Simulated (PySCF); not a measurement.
These are r2SCAN-D4/def2-TZVP (PySCF) values and carry that method's errors. Isolated molecules, 0 K electronic values unless said otherwise. One relaxed conformer stands for a flexible species; it need not be the lowest. Excitations are Tamm–Dancoff values on a coarser integration grid. The basis has no diffuse functions, so Rydberg states are missing or too high.

Reference species (SMILES): `CC(S)C` (C–C–S–H torsion 63°) (neutral, multiplicity 1).

The T1 excitation (TDA) is 5.12 eV, the S1–T1 gap (TDA) comes out as 0.63 eV and the HOMO–LUMO gap is 5.65 eV.

Changed species: `CCCS` (C–C–C–S torsion -177°, C–C–S–H torsion -62°).

What does the change do to the T1 excitation (TDA), S1–T1 gap (TDA) and HOMO–LUMO gap?

the T1 excitation (TDA) increases by 0.07 eV, to 5.19 eV; the S1–T1 gap (TDA) falls by 0.02 eV, to 0.61 eV; the HOMO–LUMO gap rises by 0.06 eV, to 5.71 eV.
